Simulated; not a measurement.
A set of 12 reactions (ligand exchange), with CCSD(T)/CBS values in kJ/mol:

```json
{"reaction": "`NB(O)Cl` + `O[SiH3]` → `NB(O)O[SiH3]` + HCl", "ΔE": "-27.5"}
{"reaction": "`F[C@H]1N[Si@@H]1[AlH2]` + `[F][Al]([F])[SH]` → `[F][Al]([F])[S][AlH2]` + `FC1N[SiH2]1`", "ΔE": "-139.3"}
{"reaction": "`C=C/N=C\\[SeH]` + PH₃ → `P[SeH]` + `C=CN=C`", "ΔE": "-41.4"}
{"reaction": "`S[S][GeH3]` + `CC=N` → `C/C=[N]\\[GeH3]` + `SS`", "ΔE": "54.5"}
{"reaction": "`FBO[SiH3]` + `CC(C)=N` → `CC(C)=N[SiH3]` + `OBF`", "ΔE": "57.8"}
{"reaction": "`CC(F)[SiH2][SiH3]` + `NC(O)O` → `NC(O)O[SiH3]` + `CC(F)[SiH3]`", "ΔE": "-79.4"}
{"reaction": "`SS[SiH]1CO1` + HCl → `Cl[SiH]1CO1` + `SS`", "ΔE": "-32.2"}
{"reaction": "`CC(F)[SiH2][SiH3]` + `SC1CO1` → `[SiH3]SC1CO1` + `CC(F)[SiH3]`", "ΔE": "-55.9"}
{"reaction": "`NB(F)F` + H₂Se → `NB(F)[SeH]` + H–F", "ΔE": "85.5"}
{"reaction": "`[CH3][Al]([OH])[SeH]` + H–F → `[CH3][Al]([OH])[F]` + H₂Se", "ΔE": "-65.4"}
{"reaction": "`F[C@H]1N[Si@@H]1[AlH2]` + `O[SiH2]S` → `[AlH2][O][SiH2]S` + `FC1N[SiH2]1`", "ΔE": "-154.0"}
{"reaction": "`[F][GeH2][InH2]` + `CCNC` → `CC[N](C)[InH2]` + `[F][GeH3]`", "ΔE": "19.0"}
```

Isolated molecules relaxed with PBE0-D4/def2-TZVP; ΔE leaves out vibrations. CCSD(T)/CBS is the MP2 limit (def2-TZVPP, def2-QZVPP) plus CCSD(T) − MP2 in def2-TZVPP, frozen cores. This one scheme is used for every species. Double bonds are as drawn, so ΔE can hold a change between cis and trans. DFT in def2-TZVPP. B3LYP here is the variant with VWN-RPA as its local correlation; programs differ in this. def2 core potentials past Kr. For Ge, In, Se outer-core shells are correlated without core-valence functions, which leaves a few kJ/mol of doubt a bond. Scalar relativity is left out up to krypton. One conformer a species, not always the lowest. Close contacts that the SMILES don't draw, and that count in the energies: Al···F 1.99 Å in `[F][Al]([F])[S][AlH2]`.

Give the mean, mean absolute and largest difference (level minus CCSD(T)/CBS, kJ/mol) for: B3LYP-D4, ωB97M-V, B2PLYP, PBE, r2SCAN, B3LYP, SCS-MP2/def2-TZVPP, CCSD/def2-TZVPP, CCSD(T)/def2-TZVPP, HF/def2-QZVPP, SCS-MP2/def2-QZVPP, HF/CBS(def2), MP2/CBS(def2), CCSD/CBS(def2). (Best estimate.)

The calculation gave: 
```tsv
level	mean	mean absolute	largest
B3LYP-D4	2.1	4.8	13.3
ωB97M-V	-0.4	5.0	13.7
B2PLYP	0.3	5.1	12.3
PBE	10.0	11.9	30.3
r2SCAN	3.5	5.7	12.1
B3LYP	2.7	7.8	23.8
SCS-MP2/def2-TZVPP	-2.8	5.2	-12.2
CCSD/def2-TZVPP	0.4	4.3	10.4
CCSD(T)/def2-TZVPP	1.0	2.3	5.9
HF/def2-QZVPP	-4.5	18.1	34.8
SCS-MP2/def2-QZVPP	-3.6	5.3	-13.2
HF/CBS(def2)	-4.6	18.3	34.9
MP2/CBS(def2)	-3.3	5.9	-11.3
CCSD/CBS(def2)	-0.6	3.1	6.8
```

The largest T1 diagnostic in the set is 0.016, for `CC[N](C)[InH2]` (customary mark 0.02).

CCSD(T)/CBS is a level of theory with its own doubt, and the functionals carry their triple-zeta basis error, so these figures describe this set and don't rank the functionals.

Wall times of runs on species here (2 to 15 atoms): PBE0-D4/def2-TZVPP single point (40 runs), 0.15 to 11 s each on 2 to 8 threads; B97M-V/def2-TZVPP single point (34 runs), 0.45 to 19 s each on 2 to 8 threads; CCSD(T)/def2-QZVPP single point (6 runs), 0.75 to 80 s each on 2 threads; MP2/def2-QZVPP single point (34 runs), 4.3 to 62 s each on 2 to 8 threads; PBE0-D4/def2-TZVP relaxation (40 runs), 0.65 s to 2.2 min each on 2 to 8 threads; PBE0-D4/def2-TZVP vibrational analysis (34 runs), 1.2 s to 4.8 min each on 2 to 8 threads. They ran on various AMD EPYC, Arm Neoverse and Intel Xeon processors (where recorded). Some hosts were shared, and the program was a development build.
